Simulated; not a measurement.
CH₃Cl₂NSn, relaxed with RKS PBE-D4/def2-SVP from a rough embedded geometry. The force threshold is 0.03 eV/Å; the program also tests the step.

Charge 0, multiplicity 1. Sn: def2 effective core potential. The bonds changed during the relaxation, so this is another structure than the one it started from.

Start:

```xyz
8

Cl   -1.937    2.049    0.841
Sn    0.125    1.082    0.238
Cl    1.922    1.718    1.572
C     0.308   -0.690   -0.875
N    -0.060   -1.037    0.468
H     1.266   -1.021   -1.194
H    -0.584   -0.874   -1.588
H    -1.041   -1.227    0.538
```

```csv
step,energy (eV),largest force (eV/Å),largest move (Å)
1,-33429.6583,4.078,0.000
2,-33430.2459,1.948,0.159
3,-33430.7088,2.755,0.195
4,-33431.3321,1.268,0.195
5,-33431.5994,0.740,0.195
6,-33431.7027,0.651,0.195
7,-33431.8205,0.969,0.195
8,-33431.9678,0.975,0.197
9,-33432.1104,1.122,0.190
10,-33432.2392,0.915,0.197
11,-33432.3447,0.382,0.200
14,-33432.4115,0.291,0.141
17,-33432.4253,0.087,0.050
20,-33432.4267,0.034,0.041
23,-33432.4274,0.085,0.059
26,-33432.4290,0.088,0.024
29,-33432.4301,0.086,0.034
32,-33432.4332,0.043,0.072
35,-33432.4405,0.392,0.141
38,-33432.4951,0.229,0.193
41,-33432.5242,0.124,0.065
44 (rejected),-33432.5202,0.261,0.049
45,-33432.5257,0.018,0.013
```

End:

```xyz
8

Cl   -1.557    1.529    1.953
Sn    0.095    2.097    0.232
Cl    2.118    0.981    1.103
C     0.230   -1.124   -0.620
N    -0.524   -0.093   -0.612
H     1.288   -0.992   -0.313
H    -0.137   -2.135   -0.891
H    -1.514   -0.263   -0.852
```

It took 36 s on 4 threads of an Intel Xeon Platinum 8488C on a shared host, with 0.18 GiB of host memory at the peak.
